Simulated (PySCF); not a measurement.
(1S)-2,2-difluorocyclopropan-1-ol (C3H4F2O), SMILES O[C@H]1CC1(F)F. Atoms are numbered in the order given.

```xyz
10

O      1.8282    -0.6106     0.3351
C      0.5935    -0.7829    -0.2642
C     -0.6702    -1.0073     0.6008
C     -0.4498     0.2631    -0.1300
F     -1.2323     0.6072    -1.1655
F     -0.1042     1.3650     0.5808
H      1.8880     0.3044     0.6455
H      0.6326    -1.3312    -1.2128
H     -1.4351    -1.6918     0.2248
H     -0.5237    -0.9834     1.6843
```
Charge 0, spin multiplicity 1.

The structure is a stationary point at B3LYP-D3(BJ)/def2-SVP. One conformer was computed; it need not be the lowest.

All values below come from B3LYP/def2-TZVP (PySCF).

ESP charges are fitted to the potential on shells at 1.4 to 2.0 van der Waals radii. Atomic charges (e):

```csv
atom,Löwdin,ESP fit,meta-Löwdin,IAO
O1,0.02,-0.55,-0.51,___
C2,-0.30,0.11,0.08,0.05
C3,-0.18,-0.29,-0.29,-0.35
C4,-0.51,0.26,0.53,0.55
F5,0.19,-0.18,-0.28,___
F6,0.17,-0.17,-0.29,___
H7,0.19,0.40,0.35,___
H8,0.14,0.12,0.13,___
H9,0.14,0.14,0.14,0.17
H10,0.14,0.15,0.14,0.17
```

**Question.** Some entries are withheld; supply them. (Estimate from the structure and the level; the computed values follow.)

**Answer.** 
- O1, IAO: -0.53
- F5, IAO: -0.29
- F6, IAO: -0.30
- H7, IAO: 0.36
- H8, IAO: 0.16

Computed Mayer and Wiberg (Löwdin basis) orders of the bonds:
```csv
bond,Mayer,Wiberg
O1–C2,1.07,1.64
C2–C3,0.84,1.18
C2–C4,0.98,1.20
C3–C4,0.97,1.26
C4–F5,1.09,1.74
C4–F6,1.05,1.68
O1–H7,0.88,0.99
C2–H8,0.96,0.84
C3–H9,0.93,0.86
C3–H10,0.93,0.86
```
